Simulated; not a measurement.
Reactions of C₂H₉OPSi (`COC[SiH2]P`).

Isolated molecules relaxed with PBE0-D4/def2-TZVP; ΔE leaves out vibrations. CBS: MP2 limit from def2 TZ/QZ plus the TZ coupled-cluster correction, frozen cores. This one scheme is used for every species. One conformer a species, not always the lowest.

Task: Order these by ΔE at CCSD(T)/CBS, lowest first. (Estimate.)
A. `COC[SiH2]P` + NH₃ → `NC[SiH2]P` + CH₃OH
B. `COC[SiH2]P` + CH₃OH → `CO[SiH2]P` + `COC`
C. `COC[SiH2]P` + H₂O → `COC[SiH2]O` + PH₃
D. `COC[SiH2]P` + H₂ → `[SiH3]P` + `COC`

Result: B (-25.0 kcal/mol), C (-15.0 kcal/mol), D (-8.1 kcal/mol), A (+0.2 kcal/mol).

Largest T1 diagnostic: 0.013, for `[SiH3]P`.

Wall-clock times of runs on species here: PBE0-D4/def2-TZVP vibrational analysis (8 runs), 0.15 s to 2.7 min each. They ran on 2 to 4 threads of various AMD EPYC and Arm Neoverse processors (where recorded). Some shared hosts; development build.
